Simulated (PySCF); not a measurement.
UHF on Cm⁶⁴⁺ (curium, charge +64)

Configuration: [Ar] 3d10 4s2 4p2, high-spin 3P determinant. All numbers are calculated (PySCF 2.14, no relativity, point nucleus, in an even-tempered Gaussian basis (17 s from 10 bohr⁻², ratio 2.5; 11 p from 14 bohr⁻², ratio 2.5; 7 d from 24 bohr⁻², ratio 2.5; 4 f from 63 bohr⁻², ratio 2.7; 4 g from 95 bohr⁻², ratio 2.7)).

```json
{
 "Total energy": "-24863.743940 hartree",
 "One-electron energy": "-28524.9333 hartree",
 "Hartree (Coulomb) energy": "3968.9943 hartree",
 "Exchange energy": "-307.8050 hartree",
 "Kinetic energy": "24855.35545 hartree",
 "⟨S²⟩": "2.0016",
 "⟨L²⟩": "2.005",
 "Sum of ⟨r⟩": "4.250 bohr",
 "Sum of ⟨r²⟩": "0.8719 bohr²",
 "Traceless quadrupole moment −½Σ⟨3z² − r²⟩ along its main axis": "0.0411 e·bohr²",
 "Density at the nucleus (Gaussians lack the cusp)": "633000 bohr⁻³",
 "Spin density at the nucleus": "6.92 bohr⁻³"
}
```

```
shell  electrons  mean orbital energy (hartree)  spread (hartree)  rms radius, mean of both spins (bohr)
 1s α          1                    -4205.17662                 0                                 0.0182
 1s β          1                    -4204.95304                 0                                 0.0182
 2s α          1                     -860.11927                 0                                 0.0710
 2s β          1                     -859.99012                 0                                 0.0710
 2p α          3                     -837.66440           0.07397                                 0.0608
 2p β          3                     -837.44557           0.15012                                 0.0608
 3s α          1                     -320.58422                 0                                  0.170
 3s β          1                     -320.37374                 0                                  0.170
 3p α          3                     -309.95285           0.05816                                  0.162
 3p β          3                     -309.63604           0.28550                                  0.162
 3d α          5                     -290.86553           0.12908                                  0.140
 3d β          5                     -290.71090           0.24553                                  0.140
 4s α          1                     -162.41538                 0                                  0.333
 4s β          1                     -161.13217                 0                                  0.333
 4p α          2                     -157.91563                 0                                  0.321
```

A non-relativistic calculation at this Z misses sizeable relativistic shifts. Spin-orbit coupling is strong in this species (close to jj coupling), so the high-spin LS determinant is a model state, not a physical level.

Spin-orbit constants ζ (cm⁻¹) from the X2C one-electron operator on these orbitals (non-relativistic here): bare nucleus, nucleus screened by l(l+1)(2l+1)/3 electrons, and screened by the Breit-Pauli mean field of the electrons.

```
shell      bare  screened nucleus  mean field
   2p  13560000          13280000    13130000
   3p   3105000           3041000     3002000
   3d    728600            652700      644200
   4p   1055000           1033000     1020000
```

To first order the Landé constant is A = 510000 cm⁻¹, so the lowest level has J = 0 and lies 126 eV below the centre of the term. This holds in LS coupling only, and this species is close to jj coupling.
